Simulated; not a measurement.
Reactions of C5H10 (`C=C(C)CC`).

Isolated molecules relaxed with PBE0-D4/def2-TZVP; ΔE leaves out vibrations. CBS: MP2 limit from def2 TZ/QZ plus the TZ coupled-cluster correction, frozen cores. This one scheme is used for every species. DFT in def2-TZVPP. B3LYP here is the variant with VWN-RPA as its local correlation; programs differ in this. def2 core potentials past Kr. For I, Li, Se outer-core shells are correlated without core-valence functions, which leaves a few kJ/mol of doubt a bond. Scalar relativity is left out up to krypton. One conformer a species, not always the lowest.

```tsv
reaction	B3LYP-D4 (kJ/mol)	MP2/CBS(def2) (kJ/mol)	B2PLYP (kJ/mol)	CCSD(T)/CBS(def2) (kJ/mol)
`C=C(C)CC` + `[Li][SH]` → `[Li][S]C` + `C=CCC`	50	54	48	52
`C=C(C)CC` + HI → `C=C(C)I` + `CC`	6	-2	4	6
`C=C(C)CC` + `OC(Cl)I` → `COC(Cl)I` + `C=CCC`	58	66	57	60
`C=C(C)CC` + `NCCN` → `CNCCN` + `C=C(C)C`	18	25	18	23
`C=C(C)CC` + `C=CCS` → `C=CCSCC` + `C=CC`	2	2	5	4
`C=C(C)CC` + `B1CN1` → `CCN1BC1` + `C=CC`	12	19	12	17
`C=C(C)CC` + `OC[SeH]` → `COC[SeH]` + `C=C(C)C`	28	39	30	36
`C=C(C)CC` + H₂ → `C=CC` + `CC`	-51	-40	-57	-47
`C=C(C)CC` + `CC(C)C` → `C=C(C)CC(C)(C)C` + CH₄	-8	-19	-2	-14
```

Largest T1 diagnostic: 0.013, for `B1CN1`.

Wall times of runs on species here: PBE0-D4/def2-TZVP vibrational analysis (19 runs), 0.15 s to 3.6 min each. They ran on 2 to 4 threads of various AMD EPYC, Arm Neoverse and Intel Xeon processors (where recorded), plus one NVIDIA H100 GPU for one of the runs. Some shared hosts and GPUs; development build.
